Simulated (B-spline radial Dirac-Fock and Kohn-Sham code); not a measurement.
## Magnetic form factor of the 3d shell of Md⁷⁴⁺

System: Md⁷⁴⁺, 1s2 2s2 2p6 3s2 3p6 3d9.

Calculated with a radial atomic solver, using configuration-average Dirac-Fock orbitals. ⟨j_K⟩ is the integral of the 3d radial density with the spherical Bessel function j_K(4πsr), s = sin θ/λ.

```csv
s (Å⁻¹),⟨j0⟩,⟨j2⟩,⟨j4⟩
0,1.0000,0.0000,0.0000
0.05,0.9997,0.0001,0.0000
0.1,0.9988,0.0005,0.0000
0.15,0.9973,0.0011,0.0000
0.2,0.9952,0.0019,0.0000
0.25,0.9926,0.0030,0.0000
0.3,0.9893,0.0043,0.0000
0.35,0.9855,0.0058,0.0000
0.4,0.9811,0.0075,0.0000
0.45,0.9761,0.0095,0.0000
0.5,0.9706,0.0117,0.0001
0.6,0.9579,0.0167,0.0001
0.7,0.9432,0.0224,0.0002
0.8,0.9264,0.0289,0.0004
0.9,0.9078,0.0361,0.0006
1,0.8875,0.0439,0.0008
1.1,0.8655,0.0521,0.0012
1.2,0.8421,0.0608,0.0017
1.4,0.7914,0.0793,0.0030
1.6,0.7367,0.0985,0.0049
```

Radial moments of the shell: ⟨r²⟩ = 0.01621, ⟨r⁴⟩ = 0.0004434, ⟨r⁶⟩ = 1.836e-05 in powers of bohr.
